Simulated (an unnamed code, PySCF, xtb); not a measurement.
Donor–acceptor adduct: BFH2 (SMILES BF) (first 4 atoms) with H2O (SMILES O); geometry from B3LYP-D3(BJ)/def2-TZVP.
(charge 0, multiplicity 1):
```xyz
7

B     -0.32078     0.54307     1.32238
F     -0.58586    -0.69213     0.77600
H      0.71386     1.04777     0.98143
H     -1.28113     1.23265     1.53136
O      0.10058     0.11061     2.99653
H      0.84536    -0.50681     2.97044
H     -0.64738    -0.36728     3.38221
```

Counterpoise-corrected where a basis set is named; no monomer relaxation.

The values were computed with the unnamed code with Gaussian orbitals; PySCF for the dispersion terms; xtb for the GFN methods.

One of these levels gives -17.60 kcal/mol for the interaction energy. Name it.
A) revPBE-D3(BJ)/def2-TZVPPD
B) GFN1-xTB
C) wB97X-V/def2-TZVPPD

C, wB97X-V/def2-TZVPPD. The others give -19.40 (GFN1-xTB), -15.11 (revPBE-D3(BJ)/def2-TZVPPD)
